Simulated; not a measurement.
Consider the ligand exchange at the Si–C bond: `CC1=C([SiH3])[Se]1` + `N=[CH][SnH3]` → `[SiH3]/N=[CH]\[SnH3]` + `CC1=C[Se]1`.

Gas-phase electronic energies from the program, PBE0-D4/def2-TZVP geometries. CCSD(T)/CBS adds triple-zeta CCSD(T) − MP2 to the extrapolated MP2 energy (def2 sets, frozen cores). Elements past krypton have def2 core potentials. For Se, Sn outer-core shells are correlated without core-valence functions, which leaves a few kJ/mol of doubt a bond. Scalar relativity is left out up to krypton. One conformer a species, not always the lowest.

| species | CCSD(T)/def2-TZVPP energy (Eh) |
| --- | --- |
| `CC1=C([SiH3])[Se]1` | -2806.81312 |
| `N=[CH][SnH3]` | -309.30515 |
| `[SiH3]/N=[CH]\[SnH3]` | -599.57167 |
| `CC1=C[Se]1` | -2516.54344 |

(1) Work out ΔE.

Largest T1 diagnostic among the species: 0.015.

Results:

(1) ΔE = (-599.57167) + (-2516.54344) − (-2806.81312) − (-309.30515) = 0.00316 Eh = +8.3 kJ/mol. CCSD(T)/CBS gives +6.7 kJ/mol.

Wall times of runs on species here: CCSD(T)/def2-TZVPP single point (4 runs), 69 s to 2.8 min each. They ran on 2 to 4 threads of various Arm Neoverse and Intel Xeon processors. Shared hosts; development build.
